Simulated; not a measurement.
A nudged elastic band was laid between two geometries of BClH5NO (9 atoms, charge 0, multiplicity 1).

Method: RKS PBE-D4/6-31G* in the program.

```yaml
movable_images: 9
climbing_image: yes
spring: 5.0 eV/Å²
optimiser: quadratic models (default)
start_path: through a guess of the saddle point
force_threshold: 0.03 eV/Å
iteration_limit: 60
end_points: relaxed
```

Image 0:

```xyz
9
Properties=species:S:1:pos:R:3
B -0.014 0.163 0.387
O -0.296 -0.600 1.542
H -1.236 -0.861 1.551
H 1.124 0.081 -0.028
Cl -1.301 0.031 -0.998
N -0.162 1.799 0.807
H -1.136 2.031 1.049
H 0.126 2.410 0.032
H 0.431 1.994 1.625
```

Image 10:

```xyz
9
Properties=species:S:1:pos:R:3
B -0.029 0.720 -0.265
O -0.104 -0.436 2.303
H -0.864 -0.904 1.901
H 1.045 0.224 -0.440
Cl -1.505 -0.168 -0.777
N -0.184 2.015 0.251
H -1.080 2.497 0.303
H 0.619 2.594 0.489
H -0.361 0.504 2.201
```

Which bonds break or form, and what moves?

Bonds broken: B1–O2, N6–H9. Bonds formed: O2–H9. BClH5NO becomes BClH3N + H2O.

Give the energies along the band, and the barrier.

The forces met the threshold. The highest image is number 6 of 0 to 10, 1.03 eV above the first end and 0.20 eV above the last; the last end lies 0.83 eV above the first. A vibrational analysis at the climbing image gives one clearly imaginary mode, 954i cm⁻¹: a first-order saddle point. The orbitals stay closed-shell, which can raise the energy where a bond breaks towards radicals; this wasn't checked here.

| image | path coordinate (Å) | energy (eV) | B1–O2 (Å) | N6–H9 (Å) | O2–H9 (Å) |
| --- | --- | --- | --- | --- | --- |
| 0 | 0.00 | 0.00 | 1.41 | 1.03 | 2.70 |
| 1 | 0.40 | 0.01 | 1.41 | 1.03 | 2.59 |
| 2 | 0.80 | 0.04 | 1.42 | 1.03 | 2.50 |
| 3 | 1.19 | 0.06 | 1.42 | 1.03 | 2.42 |
| 4 | 1.59 | 0.14 | 1.43 | 1.03 | 2.09 |
| 5 | 1.99 | 0.54 | 1.50 | 1.11 | 1.59 |
| 6 | 2.39 | 1.03 | 1.62 | 1.43 | 1.17 |
| 7 | 2.75 | 0.91 | 1.76 | 1.82 | 1.02 |
| 8 | 3.12 | 0.88 | 2.00 | 2.21 | 0.99 |
| 9 | 3.48 | 0.85 | 2.42 | 2.40 | 0.98 |
| 10 | 3.84 | 0.83 | 2.82 | 2.47 | 0.98 |

What is the geometry of the highest image?


```xyz
9
Properties=species:S:1:pos:R:3:forces:R:3
B -0.003 0.408 0.169 0.00 0.01 0.00
O -0.105 -0.207 1.666 0.00 0.00 0.00
H -0.948 -0.710 1.739 0.00 0.00 0.00
H 1.078 0.164 -0.301 0.00 0.00 0.00
Cl -1.440 -0.208 -0.820 0.00 0.00 0.00
N -0.227 1.853 0.708 -0.01 -0.01 -0.01
H -1.074 2.323 0.377 0.00 0.00 0.00
H 0.571 2.489 0.634 0.00 0.00 0.00
H -0.316 0.934 1.795 0.00 0.00 0.00
```

What are the harmonic wavenumbers there?

954i, 264, 277, 351, 584, 637, 660, 736, 832, 859, 921, 969, 1066, 1148, 1527, 1583, 1888, 2608, 3442, 3539, 3596 cm⁻¹.

The run took 110 s on 1 thread of Intel(R) Xeon(R) 6975P-C (Granite Rapids), with other jobs on the host, peak memory 0.13 GiB.
